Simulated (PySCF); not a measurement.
How a change of structure moves an absorption spectrum

Computed with PySCF, TDDFT B3LYP/def2-SVPD, vertical, gas phase, core orbitals frozen in the response. Geometries: PBE0-D3(BJ)/def2-SVP; one conformer of each isolated species. Triplets are in the Tamm–Dancoff approximation.

Parent: ZnCl2(NH3)2, `[NH3]->[Zn](<-[NH3])([Cl])[Cl]`, with lowest singlet excitation energy 5.53 eV, LUMO energy -0.98 eV, mean static polarisability 77.6 au, lowest triplet energy 5.44 eV, HOMO–LUMO gap 6.31 eV. Its spectrum: 224 nm (f 0.009); 221 nm (f 0.070 summed over 2 states); 217 nm (f 0.089); 193 nm (f 0.003); 193 nm (f 0.025).

Shifts from the parent:

```
            change                                    SMILES  Δ S1 (eV)  Δ LUMO (eV)  Δ α (au)  Δ T1 (eV)  Δ gap (eV)
  donor: NH3 to py  [Cl][Zn]([Cl])(<-[n]1ccccc1)<-[n]1ccccc1      -1.09        -1.06    +100.0      -1.13       -1.20
donor: NH3 to NMe3  C[N](C)(C)->[Zn]([Cl])([Cl])<-[N](C)(C)C      +0.78        +0.74     +67.0      +0.76       +0.71
donor: NH3 to OMe2        C[O](C)->[Zn]([Cl])([Cl])<-[O](C)C      +0.83        +0.66     +36.9      +0.72       +0.93
```

(1) Predict the same shifts for this change: donor: NH3 to SMe2 (`C[S](C)->[Zn]([Cl])([Cl])<-[S](C)C`).

Answers

(1) Δ lowest singlet excitation energy +0.40 eV, Δ LUMO energy +0.49 eV, Δ mean static polarisability +69.2 au, Δ lowest triplet energy +0.21 eV, Δ HOMO–LUMO gap +0.51 eV. Spectrum: 209 nm (f 0.003); 208 nm (f 0.001); 200 nm (f 0.146 summed over 2 states); 196 nm (f 0.016); 195 nm (f 0.086). S1 falls most with donor: NH3 to py (-1.09 eV), and it rises most with donor: NH3 to OMe2 (+0.83 eV). S1 is simply the lowest singlet of each species and needn't be the same kind of state throughout. Over these 4 changes the shifts of S1 and of the HOMO–LUMO gap correlate with r = 1.00.

Run times: 5 timed runs behind this (TDDFT B3LYP/def2-SVPD; inputs of 11 to 29 atoms) took 19 s to 3.4 min of wall time each (median 1.7 min), on 1 to 2 threads of various AMD EPYC and Intel Xeon processors. The hosts were shared, so the times are rough.
